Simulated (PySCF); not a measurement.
Ionisation energy of U⁸²⁺ by level of theory

U⁸²⁺ [Ne] (1S) → U⁸³⁺ [He] 2s2 2p5 (2P), as a difference of total energies. All numbers are calculated (PySCF 2.14, the spin-free X2C one-electron Hamiltonian (Gaussian nucleus), in an even-tempered Gaussian basis (18 s from 70 bohr⁻², ratio 2.2; 13 p from 91 bohr⁻², ratio 2.2; 5 d from 350 bohr⁻², ratio 2.4; 5 f from 520 bohr⁻², ratio 2.4; 4 g from 780 bohr⁻², ratio 2.4)). Correlated levels: nothing frozen; virtual orbitals above 40 to 60 times the deepest correlated orbital energy dropped. The calculations carry no spin-orbit coupling.

```tsv
method	ionisation energy (eV)
UHF	26414.9
LDA	26405.1
PBE	26408.2
PBE0	26410.4
r2SCAN	26416.6
MN15	26423.8
M06-2X	26411.1
MP2 (all electrons)	26417.0
SCS-MP2 (all electrons)	26416.8
```

**Question.** How much does correlation contribute at MP2 (all electrons)?

**Answer.** 26417.0 − (26414.9) = 2.1 eV, measured against UHF.

A first-order spin-orbit estimate (lowest level to lowest level, LS coupling) adds -1148.0 eV.

For this ion Breit and QED terms and the two-electron picture change, all absent here, outweigh the differences among the correlated methods.

For comparison: 25260 ± 170 eV (theoretical estimate listed by NIST; NIST Atomic Spectra Database, ionization energies).
